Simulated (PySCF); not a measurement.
Gas-phase reaction: 3 GaH(CH3)2 + C6H6 = 3 GaH3 + 3 C4H6 (cyclic)

Method: PySCF energies plus ideal-gas RRHO corrections (1 bar). † marks an energy on the PBE0/def2-TZVP geometry and frequencies. MP2 freezes the core. All species are closed-shell singlets. B3LYP is the form with VWN-RPA correlation. Ga: all electrons, no relativistic terms. GaH(CH3)2, GaH3: computed as isolated molecules; such fragments, hydroxides, amides, oligomers or adducts are transient or little studied in the gas. MP2 isn't extrapolated to the basis-set limit.

```
level               ΔH°(298 K), kJ
------------------  --------------
B3LYP/def2-TZVP†               [?]
HF/def2-TZVP†                  [?]
MP2/def2-TZVPP†                772
PBE0/def2-SVP†                 691
LDA/def2-TZVP†                 [?]
ωB97M-V/def2-TZVP†             708
```

Problem. Fill in the missing entries.

Solution. 
- B3LYP/def2-TZVP†, ΔH°(298 K), kJ: 711
- HF/def2-TZVP†, ΔH°(298 K), kJ: 660
- LDA/def2-TZVP†, ΔH°(298 K), kJ: 740
